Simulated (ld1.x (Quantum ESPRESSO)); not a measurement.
## Building the TM potential for Sr (Z = 38) (LDA (PZ), fully relativistic).

- Element: strontium (Sr)
- Generator: ld1.x (Quantum ESPRESSO) 7.5
- Type: norm-conserving Troullier–Martins (Kleinman–Bylander form)
- Functional: LDA (PZ)
- Relativity: fully relativistic
- Frozen core: [Kr]
- Valence charge: 2
- Reference configuration: 4d1 5s1 5p0
- Partial waves: 5s (bound): rc 3.90 bohr; 5p (bound, empty): rc 4.00 bohr; 4d (bound): rc 3.20 bohr
- Local potential: the d channel
- Core correction: a·sin(br)/r model core, default radius (core density twice the valence density)

Open shells are filled in proportion to 2j + 1 (rel_dist='average').

(1) Estimate the cutoffs (Ry, on a coarse ladder) from which the occupation-weighted sum of valence levels, in a spherical-Bessel basis at the reference potential, stays within 10 and 1 mRy of its value at 400 Ry.

(2) Does the potential have ghost states?

(3) Which valence shell sets the plane-wave cutoff?

## Answers

(1) 12 Ry and 18 Ry.

(2) Ghost states, extra bound levels that the all-electron valence spectrum of the same l lacks: s at -20.9 eV, p3/2 at -1.28 eV, p1/2 at -0.17 eV. A true bound ghost makes a file unfit for plane-wave use. The logarithmic derivative shows an extra or strongly shifted pseudo pole above the reference energy (p1/2 near -0.01 Ry).

(3) 4d: its level needs 18 Ry to come within 1 mRy, against 8 Ry for 5s.

Its largest configuration-test error is -30 meV (4d0 5s1 5p0). 2 of 7 tests not solved or not reliable. Not counted: 4d0 5s1 5p1 (solver errors, printed error -7.9 eV); 4d0 5s0 5p2 (solver errors, printed error -7.8 eV).

Time and hardware: the run behind this needed 4.1 s on one thread (processor not recorded).
